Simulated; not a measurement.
Molecule: BH2, net charge -1, singlet state. 
Coordinates optimised at B3LYP-D3(BJ)/def2-TZVP:
```
B
H 1 1.2491
H 1 1.2491 2 101.33
```
Charge -1, spin multiplicity 1.

Basis-set convergence of Hartree-Fock and CCSD correlation energies (hartree) with the program. Conventions: valence correlation only, UHF/UKS for unpaired electrons, spin-orbit terms neglected. Non-relativistic.

| basis | functions | E(HF) | E(corr, CCSD) |
|---|---|---|---|
| aug-cc-pVDZ | 41 | -25.71442 | -0.13076 |
| aug-cc-pVTZ | 92 | -25.72036 | -0.14567 |
| aug-cc-pVQZ | 172 | ___ | ___ |

Problem. Complete the blanks.

Solution. 
- aug-cc-pVQZ, E(HF): -25.72189
- aug-cc-pVQZ, E(corr, CCSD): -0.14951
